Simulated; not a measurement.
All-electron atom: Cm XLI in [Kr] 4d10 4f10. Calculated with a radial shooting solver on a logarithmic mesh with Libxc functionals: Dirac Kohn-Sham, BLYP, spin-unpolarised, spherical densities, finite nucleus; open shells fill j = l - 1/2 first; Fermi nuclear charge, rms radius 5.8153 fm.

Normalised radial functions P(r) = r R(r) (large component), r in bohr:

r	4s1/2	4p1/2	4f7/2
0.001373	0.4117	0.0919	0.0000
0.001967	0.4933	0.1282	0.0000
0.00282	0.5690	0.1812	0.0000
0.004042	0.6178	0.2584	0.0000
0.005839	0.6040	0.3719	0.0001
0.00837	0.4797	0.5234	0.0002
0.012	0.1990	0.7073	0.0009
0.0172	-0.2405	0.8785	0.0034
0.02484	-0.7280	0.9215	0.0122
0.03561	-0.9260	0.6455	0.0401
0.05104	-0.4593	-0.0778	0.1201
0.07316	0.6343	-1.0008	0.3193
0.1049	1.3438	-1.2661	0.7232
0.1515	0.3486	-0.0553	1.3413
0.2172	-1.6133	1.7170	1.8618
0.3113	-2.1303	2.0796	1.8183
0.4461	-1.0183	1.0078	1.1217
0.6446	-0.1681	0.1782	0.3533
0.9239	-0.0077	0.0092	0.0450

4s1/2: eigenvalue -3014.4 eV, 3 radial nodes at r = 0.0143, 0.0602, 0.162 bohr, <r> = 0.292 bohr, 90 % of the charge inside 0.416 bohr. 4p1/2: eigenvalue -2843.9 eV, 2 radial nodes at r = 0.0495, 0.153 bohr, <r> = 0.288 bohr, 90 % of the charge inside 0.416 bohr. 4f7/2: eigenvalue -1832.0 eV, 0 radial nodes, <r> = 0.303 bohr, 90 % of the charge inside 0.457 bohr.

Time and hardware: the run behind this needed 0.15 s on one thread (processor not recorded).
